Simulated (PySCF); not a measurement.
Electronic structure of At(81+) (astatine, charge +81) at the B3LYP level

Configuration: [He] 2s2, closed-shell 1S. Computed with PySCF 2.14 in an uncontracted even-tempered set (18 s from 68 bohr⁻², ratio 2.2; 8 p from 100 bohr⁻², ratio 2.4; 5 d from 310 bohr⁻², ratio 2.4; 5 f from 460 bohr⁻², ratio 2.4; 4 g from 700 bohr⁻², ratio 2.4), with scalar relativity by spin-free X2C-1e.

- Total energy: -10007.74 hartree
- One-electron energy: -10171.06 hartree
- Hartree (Coulomb) energy: 253.90 hartree
- Exchange-correlation energy: -90.58 hartree
- ⟨S²⟩: 0.0000
- ⟨L²⟩: 0.000
- Sum of ⟨r⟩: 0.1505 bohr
- Sum of ⟨r²⟩: 0.009477 bohr²

| shell | electrons | mean orbital energy (eV) | rms radius, mean of both spins (bohr) |
| --- | --- | --- | --- |
| 1s | 2 | -106561.4 | 0.0171 |
| 2s | 2 | -26657.2 | 0.0667 |

Densities and radii are taken from the X2C orbitals without a picture-change correction, which distorts them close to the nucleus.
